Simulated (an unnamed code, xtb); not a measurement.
# Two isomers of C4H4ClFN2

Structure X: `Cc1nc(F)c(Cl)[nH]1`, a singlet. Structure Y: `Cn1cc(Cl)nc1F`, a singlet. Both are isolated molecules in the gas phase, relaxed with PBE0-D3(BJ)/def2-SVP.

Runs give these differences E(Y) − E(X): GFN2-xTB −1.6 kcal/mol; HF/STO-3G +2.0 kcal/mol (at GFN2-xTB geometries); r2SCAN-D4/def2-SVP +5.1 kcal/mol (at GFN2-xTB geometries).

Question: Which of the two would you expect CCSD(T)/def2-SVP + ΔMP2/def2-TZVPP electronic energies to favour?

Answer: Structure X; the calculation gives E(Y) − E(X) = +4.6 kcal/mol.

Level by level:

```json
{"level": "GFN2-xTB", "geometry": "GFN2-xTB", "E(Y) − E(X) (kcal/mol)": "−1.6", "departure from the last row (kcal/mol)": "−6.2", "job, with rough time for the two": "optimisation"}
{"level": "HF/STO-3G", "geometry": "GFN2-xTB", "E(Y) − E(X) (kcal/mol)": "+2.0", "departure from the last row (kcal/mol)": "−2.6", "job, with rough time for the two": "single point, 0.36 s"}
{"level": "r2SCAN-D4/def2-SVP", "geometry": "GFN2-xTB", "E(Y) − E(X) (kcal/mol)": "+5.1", "departure from the last row (kcal/mol)": "+0.6", "job, with rough time for the two": "single point, 3.7 s"}
{"level": "PBE0-D3(BJ)/def2-SVP", "geometry": "PBE0-D3(BJ)/def2-SVP", "E(Y) − E(X) (kcal/mol)": "+4.5", "departure from the last row (kcal/mol)": "−0.1", "job, with rough time for the two": "optimisation, 82 s"}
{"level": "HF/def2-SVP", "geometry": "PBE0-D3(BJ)/def2-SVP", "E(Y) − E(X) (kcal/mol)": "+2.6", "departure from the last row (kcal/mol)": "−2.0", "job, with rough time for the two": "part of the CCSD(T) run"}
{"level": "MP2/def2-SVP", "geometry": "PBE0-D3(BJ)/def2-SVP", "E(Y) − E(X) (kcal/mol)": "+3.5", "departure from the last row (kcal/mol)": "−1.1", "job, with rough time for the two": "part of the CCSD(T) run"}
{"level": "CCSD(T)/def2-SVP", "geometry": "PBE0-D3(BJ)/def2-SVP", "E(Y) − E(X) (kcal/mol)": "+3.3", "departure from the last row (kcal/mol)": "−1.2", "job, with rough time for the two": "single point"}
{"level": "CCSD(T)/def2-SVP + ΔMP2/def2-TZVPP", "geometry": "PBE0-D3(BJ)/def2-SVP", "E(Y) − E(X) (kcal/mol)": "+4.6", "departure from the last row (kcal/mol)": "", "job, with rough time for the two": "single point, 65 s"}
```

As drawn, Y has 1 C–N, 1 C–H in place of 1 C–C, 1 N–H.

GFN2-xTB puts the two in the other order. The largest departure from CCSD(T)/def2-SVP + ΔMP2/def2-TZVPP is that of GFN2-xTB, 6.2 kcal/mol. The last row adds to CCSD(T) the change of the MP2 difference between the two basis sets, here +1.2 kcal/mol.

With thermal terms from frequencies at re-optimised GFN2-xTB minima (ideal gas, soft modes damped towards free rotors, one conformer each, 298.15 K, 1 atm): on the last row, ΔE + ΔZPE = +4.6, ΔH = +4.6, ΔG = +4.7 kcal/mol.

The correlated steps freeze 12 core orbitals. Codes used: unnamed code, xtb 6.7.1; the last row on 4 threads of Arm Neoverse V1 on a shared host.

Wall-clock times with 12 atoms in the input: unnamed code (10 runs), 0.18 to 70 s each. They ran on 4 threads of Arm Neoverse V1. Each time covers all that its run computed. The machines were shared, and the unnamed code was a development build.
